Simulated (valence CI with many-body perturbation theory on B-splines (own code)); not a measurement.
Lr87+: what each term of the Hamiltonian does

Computed by configuration interaction combined with many-body perturbation theory (CI+MBPT): six valence electrons over a frozen Dirac-Fock core [Ne], radial functions for each j: 9 s, 9 p, 8 d, 6 f, 3 g, 1 h, with the one-electron correlation potential Σ1 (screened to all orders), the two-electron term Σ2, the three-electron term Σ3, Breit, model QED; selected single and double excitations, second order for the rest, scaled by the run's own slope (own B-spline code, finite nucleus).

No measured spectrum was set against this ion. As an estimate, large intervals hold to a few tenths of a per cent, small ones and those within an open d or f shell to about a per cent. Among the levels kept, up to 1400 cm⁻¹ of a level comes from second order outside the variational space, and about a tenth of that is noise between levels of different J, which matters for small intervals.

Each rung adds one term. CI alone is the Dirac-Coulomb CI over the frozen core; QED comes last and gives the full result, which names the levels. Energies are above (3s^2 3p1/2^2 3p3/2^2) J=2 on the same rung, in eV.

Levels are named by their leading jj configuration (3d3/2^4 stands for four electrons in 3d with j = 3/2), which in mixed levels can hold well under half, so a name can repeat and another be missing.

| Level | CI alone |
| --- | --- |
| (3s^2 3p1/2^2 3p3/2^2) J=0 | 29.0 |
| (3s^2 3p1/2^2 3p3/2 3d3/2) J=2 | 368.3 |
| (3s^2 3p1/2^2 3p3/2 3d3/2) J=3 | 383.3 |
| (3s^2 3p1/2^2 3p3/2 3d3/2) J=1 | 382.2 |
| (3s^2 3p1/2^2 3p3/2 3d3/2) J=0 | 380.8 |
| (3s^2 3p1/2^2 3p3/2 3d5/2) J=4 | 748.5 |
| (3s^2 3p1/2^2 3d3/2^2) J=2 | 752.5 |
| (3s^2 3p1/2^2 3p3/2 3d5/2) J=2 | 762.0 |
| (3s^2 3p1/2^2 3p3/2 3d5/2) J=3 | 788.8 |
| (3s^2 3p1/2^2 3d3/2^2) J=0 | 789.6 |
| (3s^2 3p1/2^2 3p3/2 3d5/2) J=1 | 805.1 |
| (3s^2 3p1/2^2 3d3/2 3d5/2) J=3 | 1141.7 |
| (3s^2 3p1/2^2 3d3/2 3d5/2) J=2 | 1157.7 |
| (3s^2 3p1/2^2 3d3/2 3d5/2) J=4 | 1166.0 |
| (3s^2 3p1/2^2 3d3/2 3d5/2) J=1 | 1164.6 |
| (3s^2 3p1/2^2 3d5/2^2) J=4 | 1543.7 |

(1) What do these energies become with core correlation, Breit and QED?

(2) How does the ionisation energy move along the ladder, and which term matters most?

Results:

(1) (3s^2 3p1/2^2 3p3/2^2) J=0 30.7 (+1.63); (3s^2 3p1/2^2 3p3/2 3d3/2) J=2 362.7 (-5.57); (3s^2 3p1/2^2 3p3/2 3d3/2) J=3 376.2 (-7.11); (3s^2 3p1/2^2 3p3/2 3d3/2) J=1 376.9 (-5.23); (3s^2 3p1/2^2 3p3/2 3d3/2) J=0 377.5 (-3.27); (3s^2 3p1/2^2 3p3/2 3d5/2) J=4 735.5 (-13.04); (3s^2 3p1/2^2 3d3/2^2) J=2 741.5 (-11.07); (3s^2 3p1/2^2 3p3/2 3d5/2) J=2 749.9 (-12.03); (3s^2 3p1/2^2 3p3/2 3d5/2) J=3 775.6 (-13.18); (3s^2 3p1/2^2 3d3/2^2) J=0 781.8 (-7.87); (3s^2 3p1/2^2 3p3/2 3d5/2) J=1 794.3 (-10.79); (3s^2 3p1/2^2 3d3/2 3d5/2) J=3 1123.6 (-18.10); (3s^2 3p1/2^2 3d3/2 3d5/2) J=2 1140.1 (-17.61); (3s^2 3p1/2^2 3d3/2 3d5/2) J=4 1145.2 (-20.75); (3s^2 3p1/2^2 3d3/2 3d5/2) J=1 1149.7 (-14.91); (3s^2 3p1/2^2 3d5/2^2) J=4 1518.0 (-25.71).

(2) CI alone 13112, + Σ1 13113, + Σ2 13114, + Σ3 13112, + Breit 13098, + QED 13094 eV. The largest step is Breit, -15 eV. NIST lists 13090 ± 250 eV (theoretical).

Time and hardware: the run behind this needed 8.7 min of wall time on one thread of Intel Xeon at 2.3 GHz. The host was shared, so the time is rough.
